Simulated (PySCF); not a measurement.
Field gradients from PBE0/pcSseg-1 densities (PySCF, non-relativistic) at PBE0-D3(BJ)/def2-SVP geometries, isolated species, one conformer each; χzz is the principal value of largest magnitude, with Q(11B) = 0.04059 b. The basis is small and wasn't made for field gradients, so the couplings can be 20 % off.

Problem. These 11B couplings (χzz in MHz, η) are listed in rising order: (2.352, 0.04); (4.992, 0.00); (5.561, 0.00). Assign them to: the four-coordinate boron of `[BH3-][AsH2+]C`; the three-coordinate boron of `C1CC1B(C1CC1)C1CC1`; the three-coordinate boron of `C1B2C[C@H]3C[C@@H]1C[C@@H](C2)C3`.

Solution. 2.352 MHz, η 0.04: the four-coordinate boron of `[BH3-][AsH2+]C`; 4.992 MHz, η 0.00: the three-coordinate boron of `C1CC1B(C1CC1)C1CC1`; 5.561 MHz, η 0.00: the three-coordinate boron of `C1B2C[C@H]3C[C@@H]1C[C@@H](C2)C3`.

All sites together:

```tsv
nucleus	site	Vzz (au)	η	χzz (MHz)
11B	the four-coordinate boron of [BH3-][AsH2+]C	0.247	0.04	2.352
11B	the three-coordinate boron of C1CC1B(C1CC1)C1CC1	0.523	0.00	4.992
11B	the three-coordinate boron of C1B2C[C@H]3C[C@@H]1C[C@@H](C2)C3	0.583	0.00	5.561
```

Time and hardware: 3 timed runs behind this (PBE0/pcSseg-1 NMR shielding; inputs of 11 to 25 atoms) took 8.2 to 68 s of wall time each, on one thread of Arm Neoverse V1 or Arm Neoverse V2 (where recorded). Some hosts were shared with other jobs.
